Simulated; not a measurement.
The numbers below are computed, except where a source is named.
Question: Fr+, 86 electrons, occupied as [Rn]. Code: a radial shooting solver on a logarithmic mesh with Libxc functionals. Model: non-relativistic Kohn-Sham, r2SCAN, spin-polarised, spherical densities, point nucleus; meta-GGA in the generalised Kohn-Sham scheme; relativity is left out, which matters for an element this heavy. Some entries of the table are withheld. Estimate them.

orbital,occ.,eigenvalue (eV),<r^2> (bohr^2)
1s,2,-89497.63,0.0004041
2s,2,(1),0.006233
2p,6,-14806.41,0.004586
3s,2,-3782.460,0.03789
3p,6,-3523.558,0.03470
3d,10,-3040.866,0.02645
4s,2,-913.1884,0.1740
4p,6,-795.6716,(2)
4d,10,-578.0512,0.1787
4f,14,(3),0.1788
5s,2,(4),0.7888
5p,6,-143.2711,(5)
5d,10,-70.3130,(6)
6s,2,-28.2325,4.455
6p,6,-17.7061,5.903

Answer: 
(1) 2s eigenvalue (eV): -15344.19
(2) 4p <r^2> (bohr^2): 0.1762
(3) 4f eigenvalue (eV): -280.6392
(4) 5s eigenvalue (eV): -186.1635
(5) 5p <r^2> (bohr^2): 0.8802
(6) 5d <r^2> (bohr^2): 1.189

Timing: the run behind this took 0.3 s (wall time) on one thread (processor not recorded).
